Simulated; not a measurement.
The gradient vanishes at this geometry of ZnF2 (point group D∞h).

```xyz
3

Zn     0.0000     0.0000     0.0000
F      1.7445     0.0000     0.0000
F     -1.7445     0.0000     0.0000
```
Charge 0, spin multiplicity 1.

Task: Is this stationary point a minimum or a saddle point for PBE/def2-TZVP, restricted? Give the evidence from the Hessian.

Result: Minimum. Harmonic wavenumbers (cm⁻¹): 163, 163, 578, 737.
